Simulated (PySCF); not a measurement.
# A single-point calculation

[Y(ox)]2+ (doublet). PySCF 2.14.0, UKS PBE0, Y def2-SVP with ECP28, O def2-SVP, C def2-SVP; non-relativistic Hamiltonian with scalar-relativistic core potentials where named; density fitting; no spin-orbit coupling. Purpose: one electron removed, vertical, doublet.

```python
mol = gto.M(atom='''
Y     -0.00000     0.00000    -1.19757
O      1.25058    -0.00000     0.32988
O     -1.25058     0.00000     0.32988
C      0.78449    -0.00000     1.62229
C     -0.78449     0.00000     1.62229
O      1.44997    -0.00000     2.59186
O     -1.44997     0.00000     2.59186''',
    basis={'Y': 'def2-SVP', 'O': 'def2-SVP', 'C': 'def2-SVP'},
    ecp={'Y': 'def2-SVP'},
    charge=2, spin=1)
mf = dft.UKS(mol, xc='PBE0')
mf.grids.atom_grid = (50, 194)
mf = mf.density_fit()  # fitting sets: Y def2-universal-JKFIT, O def2-universal-JKFIT, C def2-universal-JKFIT
mf.conv_tol = 1e-08; mf.max_cycle = 55
mf.kernel(dm0)  # dm0: converged density of the relaxed state
```

Run from Python with OMP_NUM_THREADS=2; the lines above give its settings. Where DIIS fails, smearing, a level shift and second-order steps follow.
It took 6.2 s on 2 threads of Arm Neoverse V2 (shared host), from an already converged density.

**Question.** Where do the frontier levels lie, over both spins?

**Answer.** HOMO -19.10 eV, LUMO -16.58 eV. 

**Question.** What are the Mulliken charges and spins?

**Answer.** 
| atom | charge (e) | spin (e) |
| --- | --- | --- |
| Y1 | 1.723 | 0.010 |
| O2 | -0.369 | 0.079 |
| O3 | -0.369 | 0.079 |
| C4 | 0.370 | -0.003 |
| C5 | 0.370 | -0.003 |
| O6 | 0.137 | 0.419 |
| O7 | 0.137 | 0.419 |

**Question.** How does its energy compare with the relaxed singlet of charge +1 in vacuum?

**Answer.** It lies 14.353 eV higher.

Open shells may have lower solutions than the one found.
